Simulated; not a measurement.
Results of a calculation; reference values are marked as such.
Rg, 111 electrons, occupied as [Rn] 5f14 6d10 7s1 (a chosen configuration; the ground configuration is not known). Code: a radial shooting solver on a logarithmic mesh with Libxc functionals. Model: scalar-relativistic Kohn-Sham, PBEsol, spin-polarised, spherical densities, finite nucleus; open shells are filled with parallel spins first (spin-orbit coupling, left out, can overturn this in heavy ions); Fermi nuclear charge, rms radius 6.05 fm (estimated from 0.836 A^(1/3) + 0.57 fm).

Radial electron density D(r) = 4 pi r^2 rho(r):

| r (bohr) | D(r) (e/bohr) | spin D(r) |
|---|---|---|
| 0.002146 | 122.9 | 0.00386 |
| 0.002518 | 136.3 | 0.00406 |
| 0.002932 | 148.3 | 0.00415 |
| 0.00344 | 159.4 | 0.00408 |
| 0.004005 | 167.7 | 0.00383 |
| 0.0047 | 173.1 | 0.00335 |
| 0.005471 | 174.6 | 0.00269 |
| 0.006421 | 172.2 | 0.00183 |
| 0.007475 | 166.5 | 0.000964 |
| 0.008772 | 158.3 | 0.000188 |
| 0.01021 | 150.8 | -0.000190 |
| 0.01198 | 146.2 | 0.0000530 |
| 0.01395 | 148.2 | 0.00106 |
| 0.01637 | 158.9 | 0.00291 |
| 0.01906 | 177.1 | 0.00504 |
| 0.02237 | 200.8 | 0.00685 |
| 0.02604 | 221.0 | 0.00719 |
| 0.03056 | 231.8 | 0.00535 |
| 0.03557 | 227.4 | 0.00177 |
| 0.04174 | 209.9 | -0.00213 |
| 0.0486 | 191.0 | -0.00330 |
| 0.05703 | 183.4 | 0.0000751 |
| 0.06639 | 194.7 | 0.00624 |
| 0.07791 | 217.9 | 0.0106 |
| 0.0907 | 230.9 | 0.00826 |
| 0.1064 | 218.2 | 0.00142 |
| 0.1239 | 186.6 | 0.0000304 |
| 0.1454 | 159.5 | 0.00967 |
| 0.1693 | 159.4 | 0.0194 |
| 0.1986 | 175.6 | 0.0132 |
| 0.2313 | 176.2 | -0.00285 |
| 0.2714 | 145.1 | 0.000487 |
| 0.3159 | 103.1 | 0.0308 |
| 0.3708 | 75.62 | 0.0470 |
| 0.4316 | 71.96 | 0.0140 |
| 0.5065 | 74.23 | -0.0222 |
| 0.5897 | 67.68 | 0.0139 |
| 0.692 | 52.68 | 0.0987 |
| 0.8056 | 38.74 | 0.114 |
| 0.9453 | 28.56 | 0.0223 |
| 1.101 | 22.11 | -0.0642 |
| 1.291 | 16.69 | -0.0153 |
| 1.503 | 12.25 | 0.176 |
| 1.764 | 8.415 | 0.410 |
| 2.054 | 5.632 | 0.540 |
| 2.41 | 3.485 | 0.529 |
| 2.806 | 2.047 | 0.414 |
| 3.293 | 1.049 | 0.257 |
| 3.834 | 0.4891 | 0.134 |
| 4.499 | 0.1882 | 0.0546 |
| 5.237 | 0.06471 | 0.0190 |
| 6.146 | 0.01727 | 0.00493 |
| 7.155 | 0.003937 | 0.00104 |
| 8.396 | 0.0006335 | 0.000141 |

D(r) has 5 maxima, at r = 0.00538, 0.0315, 0.0914, 0.215, 0.498 bohr, and minima at 0.0125, 0.0561, 0.156, 0.411 bohr, inside which lie 1.78, 10.53, 30.22, 62.73 electrons.

The calculation behind this took 0.43 s (wall time) on one thread (processor not recorded).
